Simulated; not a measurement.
Input:

Input:
```yaml
crystal:
  periodic: [false, false, false]
  atoms:
    - {symbol: Ca, position_ang: [0.16818963, 0.03966886, 0.10784314]}
    - {symbol: F, position_ang: [0.89604762, 0.79497334, -1.62098023]}
    - {symbol: O, position_ang: [-1.19157903, -0.83678527, 1.32656272]}
    - {symbol: H, position_ang: [-1.89558885, -1.25385498, 1.81945753]}
basis:
  gaussian:
    orbitals: def2-SVPD
magnetization: {spin_polarized: false}
correlation: {method: ccsd_t, electrons: outside_noble_gas}
output: {forces: true}
```

Q: Which total energy does the run end on?

A: -852.01466 Eh (CCSD(T)/def2-SVPD). The basis has 81 functions.
